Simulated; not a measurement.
Task: Method: non-relativistic Kohn-Sham, LDA (Slater exchange, Perdew-Wang correlation), spin-polarised, spherical densities, point nucleus; open shells are filled with parallel spins first (spin-orbit coupling, left out, can overturn this in heavy ions); computed with a radial shooting solver on a logarithmic mesh with Libxc functionals. Response by self-consistent Sternheimer equations with the Hartree and adiabatic LDA kernel. For heavy and open-shell atoms this level of theory can miss by tens of per cent. Rank Cr2+, Lu+, Pm3+, As, Fe+, Sb, Pu+ (NIST ground configurations) by static dipole polarisability, largest first.

Result: Pu+ 115.9, Lu+ 73.05, Sb 47.55, As 33.19, Fe+ 24.41, Pm3+ 6.641, Cr2+ 4.488 bohr^3.

Timing: 7 timed runs behind this took 0.54 to 4.2 s of wall time each (median 1.3 s), on one thread (processor not recorded).
